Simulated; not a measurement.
Dy3+, configuration [Xe] 4f9 (the NIST ground configuration).

Method: Dirac Kohn-Sham, relativistic LDA (MacDonald-Vosko exchange, VWN5 correlation), spin-unpolarised, spherical densities, finite nucleus; open shells fill j = l - 1/2 first; Fermi nuclear charge, rms radius 5.2218 fm; computed with a radial shooting solver on a logarithmic mesh with Libxc functionals.

Energy parts (eV):
| part | energy |
|---|---|
| total | -330254.57 |
| kinetic | 360966.55 |
| electron-nucleus | -811979.28 |
| Hartree | 127126.31 |
| exchange-correlation | -6368.15 |

Orbitals (lengths in bohr, moments of r in powers of bohr; <r^-3> diverges for s and p1/2):
orbital  occ.  eigenvalue (eV)       <r^4>   <1/r>      <r>  <r^-3>
1s1/2       2        -53271.63   1.008e-06   74.23  0.02121       -
2s1/2       2        -8905.526   0.0001574   17.79  0.08954       -
2p1/2       2        -8481.327  0.00009660   17.78  0.07460       -
2p3/2       4        -7690.392   0.0001290   15.58  0.08162   10920
3s1/2       2        -2008.528    0.006039   6.501   0.2349       -
3p1/2       2        -1821.543    0.005438   6.422   0.2244       -
3p3/2       4        -1657.207    0.006749   5.862   0.2377    2348
3d3/2       4        -1332.902    0.004797   5.750   0.2099   398.5
3d5/2       6        -1296.822    0.005129   5.611   0.2141   351.5
4s1/2       2        -422.8436      0.1477   2.726   0.5308       -
4p1/2       2        -348.7974      0.1663   2.621   0.5408       -
4p3/2       4        -311.7617      0.2069   2.426   0.5714   529.5
4d3/2       4        -189.0430      0.2896   2.210   0.6024   76.71
4d5/2       6        -182.2844      0.3109   2.162   0.6132   66.59
5s1/2       2         -78.1701       4.947   1.047    1.277       -
5p1/2       2         -57.4075       7.876  0.9308    1.419       -
5p3/2       4         -52.2286       10.06  0.8650    1.509   73.20
4f5/2       6         -35.5375       1.794   1.633   0.7993   9.891
4f7/2       3         -34.5887       1.922   1.612   0.8110   9.505

The highest occupied level is 4f7/2 at -34.589 eV. The density falls to 0.001 e/bohr^3 at r = 3.19 bohr.

The calculation behind this took 0.14 s of wall time on one thread (processor not recorded).
